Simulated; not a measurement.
Problem. The mean radii <r> (bohr) of the occupied orbitals of an atom or ion are listed with their occupations. Method: Dirac Kohn-Sham, PBE, spin-unpolarised, spherical densities, finite nucleus; Fermi nuclear charge, rms radius of each element as measured or else 0.836 A^(1/3) + 0.57 fm; computed with a radial shooting solver on a logarithmic mesh with Libxc functionals.

| orbital | occ. | <r> |
|---|---|---|
| 1s1/2 | 2 | 0.01481 |
| 2s1/2 | 2 | 0.06149 |
| 2p1/2 | 2 | 0.05011 |
| 2p3/2 | 4 | 0.05966 |
| 3s1/2 | 2 | 0.1599 |
| 3p1/2 | 2 | 0.1506 |
| 3p3/2 | 4 | 0.1679 |
| 3d3/2 | 4 | 0.1453 |
| 3d5/2 | 6 | 0.1505 |
| 4s1/2 | 2 | 0.3499 |
| 4p1/2 | 2 | 0.3494 |
| 4p3/2 | 4 | 0.3847 |
| 4d3/2 | 4 | 0.3846 |
| 4d5/2 | 6 | 0.3955 |
| 4f5/2 | 6 | 0.3933 |
| 4f7/2 | 8 | 0.3989 |
| 5s1/2 | 2 | 0.7450 |
| 5p1/2 | 2 | 0.7802 |
| 5p3/2 | 4 | 0.8561 |
| 5d3/2 | 4 | 0.9669 |
| 5d5/2 | 5 | 0.9919 |

Name the element and its charge. Open shells, if any, fill j = l - 1/2 first.

Solution. Z = 87, francium, charge +10: Fr10+ in [Xe] 4f14 5d9. The 1s radius gives Z: for a bare nucleus <r> = (2 gamma + 1)/(2Z) with gamma = sqrt(1 - (Z/c)^2), 0.01463 bohr for Z = 87, and screening makes it slightly larger (0.01481 here). The occupations add up to 77, and the charge is Z minus that.

Run time: the run behind this took 0.17 s (wall time) on one thread (processor not recorded).
